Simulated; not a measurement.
Consider the formal exchange of groups at the Al–N bond: `CC[NH][AlH2]` + `C1C[SiH2]1` → `[AlH2][CH]1C[SiH2]1` + `CCN`.

Computed with an electronic-structure code on PBE0-D4/def2-TZVP structures; ΔE is electronic, products minus reactants. CCSD(T)/CBS is the MP2 limit (def2-TZVPP, def2-QZVPP) plus CCSD(T) − MP2 in def2-TZVPP, frozen cores. DFT in def2-TZVPP. HSE06 is defined as in plane-wave codes. One conformer a species, not always the lowest.

| level | ΔE (kJ/mol) | difference from CCSD(T)/CBS |
| --- | --- | --- |
| BLYP-D4 | 77.8 | 6.6 |
| r2SCAN-D4 | 71.0 | -0.2 |
| HSE06-D4 | 66.4 | -4.8 |
| ωB97X-V | 74.7 | 3.5 |
| ωB97M-V | 73.0 | 1.8 |
| PBE-QIDH | 69.5 | -1.7 |
| BLYP | 79.9 | 8.7 |
| r2SCAN | 71.1 | -0.1 |
| LC-ωPBE | 73.8 | 2.6 |
| HF/def2-SVP | 84.4 | 13.2 |
| CCSD(T)/CBS | 71.2 | 0 |

Largest T1 diagnostic among the species: 0.011.

At CCSD(T), def2-SVP lies +8.2 kJ/mol from the extrapolated value and def2-TZVPP +2.0 kJ/mol. In def2-TZVPP, CCSD(T) changes the Hartree–Fock value by −10.1 kJ/mol (the triples alone add −2.4 kJ/mol) and MP2 changes it by −10.4 kJ/mol. Leaving LDA and LC-ωPBE aside and taking each functional with its dispersion term where it has one, the values, not all of them listed here, spread over 15.0 kJ/mol, from HSE06-D4 to CAM-B3LYP-D4.

CCSD(T)/CBS has its own doubt, a few kJ/mol and more with outer-core shells, so smaller differences from it don't rank the levels.

Wall-clock times of runs on species here (9 to 12 atoms): BLYP-D4/def2-TZVPP single point (4 runs), 0.95 to 3.6 s each; CAM-B3LYP-D4/def2-TZVPP single point (4 runs), 1.4 to 6 s each; wB97M-V/def2-TZVPP single point (4 runs), 4.1 to 20 s each; CCSD(T)/def2-TZVPP single point (4 runs), 19 s to 10 min each. They ran on 2 threads of Arm Neoverse V1 or Intel Xeon Platinum 8175M (where recorded). Some hosts were shared with other jobs. The program was a development build.
